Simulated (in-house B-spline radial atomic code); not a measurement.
Ionisation energies with and without relativity, with size and susceptibility from the Dirac run. Dirac energy differences include first-order Breit, QED and recoil terms. NIST's values go from ground level to ground level; the uncertainty of those that are theory runs from under 0.1 % in few-electron ions to several per cent in heavy many-electron ones. Computed with a B-spline radial code for spherical atoms: non-relativistic Hartree-Fock and Dirac-Hartree-Fock, averages of the configuration (point nuclei without relativity, finite nuclei with it).

For ions that NIST doesn't list, the configuration is carried over from the isoelectronic series.

```csv
ion,configuration,configuration after,ionisation non-relativistic (eV),ionisation Dirac Breit and QED (eV),tabulated value (eV),tabulated kind,radius at density 0.001 (bohr),diamagnetic susceptibility (10⁻⁶ cm³/mol)
N,[He] 2s2 2p3,[He] 2s2 2p2,12.210,12.203,14.53413,measured,3.403,-9.9121
Ne,[He] 2s2 2p6,[He] 2s2 2p5,19.845,19.822,21.56454,measured,2.886,-7.4167
Cl,[Ne] 3s2 3p5,[Ne] 3s2 3p4,?,?,?,measured,?,?
Te,[Kr] 4d10 5s2 5p4,[Kr] 4d10 5s2 5p3,8.960,8.923,9.009808,measured,4.639,-49.569
Gd,[Xe] 4f7 5d1 6s2,[Xe] 4f7 5d1 6s1,4.836,5.196,6.1498,measured,5.325,-68.727
Ho,[Xe] 4f11 6s2,[Xe] 4f11 6s1,4.665,4.971,6.0215,measured,5.241,-64.454
Er,[Xe] 4f12 6s2,[Xe] 4f12 6s1,4.706,5.028,6.1077,measured,5.216,-63.22
Yb,[Xe] 4f14 6s2,[Xe] 4f14 6s1,?,?,?,measured,?,?
Lu,[Xe] 4f14 5d1 6s2,[Xe] 4f14 6s2,5.633,4.356,5.425871,measured,5.158,-60.695
Pt,[Xe] 4f14 5d9 6s1,[Xe] 4f14 5d9,?,?,?,measured,?,?
Mt,[Rn] 5f14 6d7 7s2,[Rn] 5f14 6d6 7s2,13.192,8.934,-,-,4.558,-65.054
```

Question: Fill in the row of Cl.

Answer: ionisation non-relativistic (eV): 12.670; ionisation Dirac Breit and QED (eV): 12.651; tabulated value (eV): 12.96763; radius at density 0.001 (bohr): 3.888; diamagnetic susceptibility (10⁻⁶ cm³/mol): -21.84.

Question: Fill in the row of Yb.

Answer: ionisation non-relativistic (eV): 4.785; ionisation Dirac Breit and QED (eV): 5.142; tabulated value (eV): 6.25416; radius at density 0.001 (bohr): 5.166; diamagnetic susceptibility (10⁻⁶ cm³/mol): -60.871.

Question: Fill in the row of Pt.

Answer: ionisation non-relativistic (eV): 5.833; ionisation Dirac Breit and QED (eV): 7.450; tabulated value (eV): 8.95883; radius at density 0.001 (bohr): 4.362; diamagnetic susceptibility (10⁻⁶ cm³/mol): -48.563.

Timing: 44 timed runs behind this took 0.03 to 2.5 s of wall time each (median 0.54 s), on one thread (processor not recorded).
